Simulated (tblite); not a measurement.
C4F5, charge +1, singlet, geometry from GFN2-xTB (a state made from the parent by changing its charge); IPEA1-xTB (tblite 0.6.0).

Input for tblite:
```
$ tblite run mol.xyz --method ipea1 --charge 1 --spin 0 --json tblite.json --no-restart

# file mol.xyz
9

F      3.08265811    -0.16194009     0.71814733
C      2.27790735    -0.21138593    -0.24955280
F      2.81326654    -0.39316173    -1.37513859
C      0.90833619    -0.07520646    -0.08864941
C     -0.29348677     0.04953460     0.05394729
C     -1.78196693     0.17293999     0.20454533
F     -2.09684857     0.46816293     1.44735152
F     -2.21882379     1.11924697    -0.60657563
F     -2.32077882    -0.98956287    -0.13064493
```

**Question.** What does tblite print? Leave out banner, timings and long lists.

**Answer.** 
```
xTB calculator
 | screened Coulomb repulsion
 | Coulomb electrostatics
 |  * isotropic Klopman-Ohno-Mataga-Nishimoto electrostatics
 |  * onsite third-order electrostatics
 | DFT-D3(BJ) dispersion correction

halogen bonding energy    0.0000000000000E+00 Eh
repulsion energy          2.7752989653693E-01 Eh
dispersion energy        -2.5066378194952E-03 Eh
number of electrons       5.0000000000000E+01 e
integral cutoff           4.0000000000000E+01 bohr

------------------------------------------------------------
  cycle        total energy    energy error   density error
------------------------------------------------------------
      1     -35.33421337844  -3.5609237E+01   5.3478261E-01
      2     -35.50359186872  -1.6937849E-01   3.8093575E-01
      3     -35.74963122763  -2.4603936E-01   2.5092880E-01
      4     -35.73229875272   1.7332475E-02   2.0159608E-01
      5     -35.99195513950  -2.5965639E-01   2.8232476E-02
      6     -35.99667318526  -4.7180458E-03   1.8661830E-02
      7     -35.99847687811  -1.8036929E-03   5.7531217E-03
      8     -35.99857839615  -1.0151804E-04   1.1601506E-03
      9     -35.99858073756  -2.3414099E-06   9.5929439E-05
     10     -35.99858077764  -4.0078916E-08   3.0944882E-05
     11     -35.99858078194  -4.2948898E-09   7.2287345E-06
------------------------------------------------------------

electronic energy        -3.6273604040653E+01 Eh
total energy             -3.5998580781936E+01 Eh

Post processing:
 | Mayer-Wiberg bond orders

[Info] JSON dump of results written to 'tblite.json'
```
